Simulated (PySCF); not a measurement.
Mean polarisability (bohr³) of eight silicon and germanium compounds: PBE beside PBE0, computed with PySCF for isolated molecules in the bases named; differences from unrounded values. The eight are the first of their class met in an unordered collection, after screening for sound electronic states; none was chosen by its value. Each molecule has one DFT geometry for both levels.

| molecule | basis | PBE0 | PBE | difference |
|---|---|---|---|---|
| Si(F)(OH)2(NH2) (FH₄NO₂Si), SMILES O[Si](O)(N)F | def2-TZVP | 36.0 | ___ | ___ |
| C4H9NSi, SMILES C#CCC[SiH2]N | def2-TZVP | 80.0 | 83.2 | 3.2 |
| Si(Cl)2(H)(NHMe) (CH5Cl2NSi), SMILES CN[SiH](Cl)Cl | def2-TZVP | 66.9 | ___ | ___ |
| Si(NH2)4 (H8N4Si), SMILES N[Si](N)(N)N | def2-TZVP | 54.4 | 57.6 | 3.1 |
| C3H10ClNSi, SMILES CN(C)[Si@@H](C)Cl | def2-TZVP | 81.8 | 85.2 | 3.3 |
| C2H7NOSi2, SMILES N[Si@]1(O)C=C[SiH2]1 | def2-TZVP | 84.5 | 88.1 | 3.6 |
| C2H9NSi3, SMILES [SiH3][Si@H]1CN=C[SiH2]1 | def2-TZVP | 117.3 | 122.2 | 4.9 |
| FH5N2OSi, SMILES N[Si](N)(O)F | def2-TZVP | 40.3 | ___ | ___ |

Some entries are withheld; supply them. (An estimate is asked for; the answer gives what the named calculation found.)


- Si(F)(OH)2(NH2) (FH₄NO₂Si), SMILES O[Si](O)(N)F, PBE: 38.1
- Si(F)(OH)2(NH2) (FH₄NO₂Si), SMILES O[Si](O)(N)F, difference: 2.2
- FH5N2OSi, SMILES N[Si](N)(O)F, PBE: 42.5
- FH5N2OSi, SMILES N[Si](N)(O)F, difference: 2.2
- Si(Cl)2(H)(NHMe) (CH5Cl2NSi), SMILES CN[SiH](Cl)Cl, PBE: 69.5
- Si(Cl)2(H)(NHMe) (CH5Cl2NSi), SMILES CN[SiH](Cl)Cl, difference: 2.6

PBE lies below PBE0 in 0 and above it in 8 of the eight; the mean signed difference is 3.1 and the largest 4.9 bohr³.
